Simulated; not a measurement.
Ideal-gas functions of CH$_{2}$BNO$_{2}$ (`N#COBO`) at 298.15 K and 1 bar, from a frequency run at PBE0-D4/def2-TZVP.

Molar mass 70.84 g/mol, point group Cs (symmetry number 1), electronic degeneracy 1, moments of inertia 9.486, 198.264, 207.751 u Å². Harmonic wavenumbers (cm⁻¹, unscaled): 118, 170, 453, 542, 575, 577, 904, 919, 1054, 1156, 1272, 1450, 2410, 2670, 3911.

Use S(trans) = R[1.5 ln M + 2.5 ln T − 1.1517]; rotational temperatures θ = 24.2544 K / I; S(rot) = R[ln(√π/σ · √(T³/θAθBθC)) + 1.5]; for each mode x = 1.438777 ν̃/T, S = R[x/(eˣ − 1) − ln(1 − e⁻ˣ)] and H = RT x/(eˣ − 1); 1 cm⁻¹ = 0.0119627 kJ/mol; R = 8.31446 J/(mol·K).

Q: By hand: the entropy, in J/(mol·K).

A: Translation 162.0. Rotation: θ = 2.5569, 0.1223, 0.1167 K, giving 102.1. Vibration, mode by mode: 13.11, 10.19, 3.29, 2.35, 2.07, 2.05, 0.58, 0.54, 0.31, 0.21, 0.13, 0.06, 0.00, 0.00, 0.00, in all 34.9. Electronic 0.0. Sum 299.0 J/(mol·K).

Q: By hand: H − E and G − E in kJ/mol, counted from the electronic energy.

A: Zero-point energy ½ × 18181 × 0.0119627 = 108.7; thermal vibration 6.0; translation, rotation and pV give 4 RT = 9.9. H − E = 124.6 kJ/mol, and G − E = 124.6 − 298.15 × 299.0/1000 = 35.5 kJ/mol.

Vibration gives 12 % of the entropy, 13.1 J/(mol·K) of it from the mode under 150 cm⁻¹: soft modes count most, and the harmonic formula is weakest for them. The sum counts one conformer and one mirror image; others add a mixing term.

Wall-clock times of runs on this molecule (7 atoms): PBE0-D4/def2-TZVP relaxation, 22 s; PBE0-D4/def2-TZVP vibrational analysis, 87 s. They ran on 2 threads of Arm Neoverse V1. The hosts were shared, and the program was a development build.
